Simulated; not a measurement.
Problem. Species: Cf. Configuration: [Rn] 5f10 7s2. Calculated with a radial shooting solver on a logarithmic mesh with Libxc functionals: scalar-relativistic Kohn-Sham, PBE, spin-unpolarised, spherical densities, finite nucleus; Fermi nuclear charge, rms radius 5.84 fm (estimated from 0.836 A^(1/3) + 0.57 fm). Some entries of the table are withheld. Estimate them.

| orbital | occ. | eigenvalue (hartree) | <r^2> (bohr^2) |
|---|---|---|---|
| 1s | 2 | -4979.024 | (1) |
| 2s | 2 | (2) | 0.003227 |
| 2p | 6 | -774.2292 | 0.002991 |
| 3s | 2 | -245.7451 | 0.02069 |
| 3p | 6 | -196.4778 | 0.02278 |
| 3d | 10 | -157.7453 | 0.01908 |
| 4s | 2 | -64.84194 | 0.09418 |
| 4p | 6 | (3) | 0.1119 |
| 4d | 10 | -34.03815 | 0.1211 |
| 4f | 14 | -18.93449 | 0.1158 |
| 5s | 2 | -14.74955 | 0.3883 |
| 5p | 6 | (4) | 0.4993 |
| 5d | 10 | -4.64831 | 0.6787 |
| 6s | 2 | -2.06116 | 1.900 |
| 6p | 6 | -0.88804 | 3.116 |
| 5f | 10 | -0.15044 | 1.837 |
| 7s | 2 | -0.14566 | 17.76 |
| 7p | 0 | -0.03225 | (5) |
| 6d | 0 | -0.02834 | 20.64 |

Solution. 
(1) 1s <r^2> (bohr^2): 0.0002180
(2) 2s eigenvalue (hartree): -954.2903
(3) 4p eigenvalue (hartree): -48.78576
(4) 5p eigenvalue (hartree): -9.63796
(5) 7p <r^2> (bohr^2): 47.56

The calculation behind this needed 0.17 s (wall time) on one thread (processor not recorded).
